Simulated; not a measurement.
Valence configurations of neutral tennessine (all share [Rn]). Method: Dirac Kohn-Sham, LDA (Slater exchange, Perdew-Wang correlation), spin-unpolarised, spherical densities, finite nucleus; open shells fill j = l - 1/2 first; Fermi nuclear charge, rms radius 6.13 fm (estimated from 0.836 A^(1/3) + 0.57 fm); computed with a radial shooting solver on a logarithmic mesh with Libxc functionals. Energies are relative to 5f14 6d10 7s2 7p5; eigenvalues in eV.

\begin{tabular}{lrrrrrr}
valence & E (eV) & e(5f5/2) & e(5f7/2) & e(6d3/2) & e(6d5/2) & e(7p1/2) \\ \hline
5f14 6d10 7s2 7p5 & 0.000 & -141.93 & -132.77 & -33.714 & -27.436 & -12.367 \\
5f14 6d9.5 7s2 7p5.5 & 11.674 & -144.43 & -135.26 & -35.645 & -29.258 & -13.316 \\
5f14 6d10 7s1 7p6 & 19.418 & -144.62 & -135.46 & -36.096 & -29.736 & -13.817 \\
5f14 6d9 7s2 7p6 & 24.026 & -146.92 & -137.75 & -37.549 & -31.053 & -14.243 \\
5f13.5 6d10 7s2 7p5.5 & 65.463 & -148.36 & -139.11 & -36.497 & -29.955 & -13.427 \\
5f13.5 6d10 7s1.5 7p6 & 75.525 & -149.70 & -140.44 & -37.680 & -31.098 & -14.146 \\
5f13.5 6d9.5 7s2 7p6 & 78.159 & -150.87 & -141.61 & -38.419 & -31.769 & -14.362 \\
5f13 6d10 7s2 7p6 & 133.87 & -154.83 & -145.48 & -39.287 & -32.483 & -14.478 \\
\end{tabular}

A standard periodic table (an extrapolation for this element) lists [Rn] 5f14 6d10 7s2 7p5 as the ground configuration; this level of theory agrees among the configurations tried. The energies are those of spherical spin-averaged densities, not of single terms.

Run times: 8 timed runs behind this took 0.23 to 0.31 s of wall time each (median 0.24 s), on one thread (processor not recorded).
